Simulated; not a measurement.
Cost and result for the atomization energy of C₂H₈BClSe (13 atoms, 11 bonds).

Cartesian coordinates in Å:
```
C 1.1662 -1.0535 -0.4418
B -0.0087 -0.5364 0.4442
C -1.5135 -0.6083 0.0403
Cl 0.3701 -0.0734 2.1227
Se 0.3053 2.5806 -0.6882
H 2.1311 -0.6105 -0.1918
H 1.2618 -2.1329 -0.2567
H 0.9717 -0.9330 -1.5093
H -1.8737 -1.6121 0.3071
H -2.1455 0.0998 0.5777
H -1.6655 -0.4946 -1.0349
H -0.5164 2.8556 0.4951
H 1.5171 2.5187 0.1357
```

Charge 0, multiplicity 1. Correlated methods include outer-core shells of Se, which these sets cover unevenly. Scalar relativity is left out up to krypton. The bonds changed during the relaxation, so this is another structure than the one it started from. Geometry: relaxed with PBE0-D4/def2-TZVP. It is one conformer, not always the lowest. Program: an electronic-structure code. All runs use 4 threads of an AMD EPYC 7571 on a shared host. Times are those of one run each, without the atoms' runs, and a repeat can differ threefold. Electronic energies, without spin–orbit coupling; frozen cores. CCSD(T)/CBS adds CCSD(T) − MP2 in def2-TZVPP to the MP2 limit, and its time is that of the two runs behind it. T1 = 0.009. With those shells the extrapolation isn't a true limit. HSE06 is the plane-wave form, built on full-range PBE exchange.

CCSD(T)/CBS is a level of theory with its own doubt, some kJ/mol a heavy atom from the limit and from the frozen cores, so smaller differences don't rank the functionals.

```json
{"level": "PBE-D4/def2-TZVPP (with forces)", "functions": "295", "wall time": "11 s", "atomization (kcal/mol)": "1097.3", "difference from CCSD(T)/CBS": "15.5", "per bond": "1.4"}
{"level": "CAM-B3LYP-D4/def2-TZVPP", "functions": "295", "wall time": "13 s", "atomization (kcal/mol)": "1085.1", "difference from CCSD(T)/CBS": "3.3", "per bond": "0.3"}
{"level": "HSE06-D4/def2-TZVPP", "functions": "295", "wall time": "15 s", "atomization (kcal/mol)": "1086.7", "difference from CCSD(T)/CBS": "4.9", "per bond": "0.4"}
{"level": "PBE0-D4/def2-TZVPP", "functions": "295", "wall time": "16 s", "atomization (kcal/mol)": "1086.3", "difference from CCSD(T)/CBS": "4.5", "per bond": "0.4"}
{"level": "BHLYP-D4/def2-TZVPP", "functions": "295", "wall time": "17 s", "atomization (kcal/mol)": "1061.5", "difference from CCSD(T)/CBS": "-20.3", "per bond": "-1.8"}
{"level": "r2SCAN-D4/def2-TZVPP (with forces)", "functions": "295", "wall time": "20 s", "atomization (kcal/mol)": "1088.4", "difference from CCSD(T)/CBS": "6.6", "per bond": "0.6"}
{"level": "PBE-QIDH/def2-TZVPP", "functions": "295", "wall time": "20 s", "atomization (kcal/mol)": "1078.4", "difference from CCSD(T)/CBS": "-3.4", "per bond": "-0.3"}
{"level": "ωB97X-V/def2-TZVPP", "functions": "295", "wall time": "25 s", "atomization (kcal/mol)": "1083.3", "difference from CCSD(T)/CBS": "1.5", "per bond": "0.1"}
{"level": "ωB97M-V/def2-TZVPP (with forces)", "functions": "295", "wall time": "38 s", "atomization (kcal/mol)": "1085.1", "difference from CCSD(T)/CBS": "3.3", "per bond": "0.3"}
{"level": "CCSD(T)/def2-SVP", "functions": "132", "wall time": "39 s", "atomization (kcal/mol)": "1034.5", "difference from CCSD(T)/CBS": "-47.3", "per bond": "-4.3"}
{"level": "MP2/def2-QZVPP", "functions": "570", "wall time": "100 s", "atomization (kcal/mol)": "1080.6", "difference from CCSD(T)/CBS": "-1.2", "per bond": "-0.1"}
{"level": "CCSD(T)/def2-TZVPP", "functions": "295", "wall time": "19 min", "atomization (kcal/mol)": "1058.1", "difference from CCSD(T)/CBS": "-23.7", "per bond": "-2.2"}
{"level": "CCSD(T)/CBS(def2)", "functions": "–", "wall time": "21 min", "atomization (kcal/mol)": "1081.8", "difference from CCSD(T)/CBS": "0.0", "per bond": "0.0"}
```

From PBE to PBE0 (25 % exact exchange), in def2-TZVPP and without D4, the atomization energy moves by −10.1 kcal/mol: exact exchange takes away binding that semilocal exchange gives to molecules. Leaving LDA and LC-ωPBE aside and taking each functional with its dispersion term where it has one, the values spread over 35.8 kcal/mol, from BHLYP-D4 to PBE-D4. LDA lies +132.7 kcal/mol from PBE without D4, its usual overbinding. In def2-TZVPP, CCSD(T) changes the Hartree–Fock value by +237.2 kcal/mol (the triples alone add +13.0 kcal/mol) and MP2 changes it by +246.0 kcal/mol; breaking electron pairs costs correlation energy, which Hartree–Fock lacks.

For some Ge, Se and Sn compounds the MP2-based and the directly extrapolated limit differ by 10 to 25 kJ/mol.
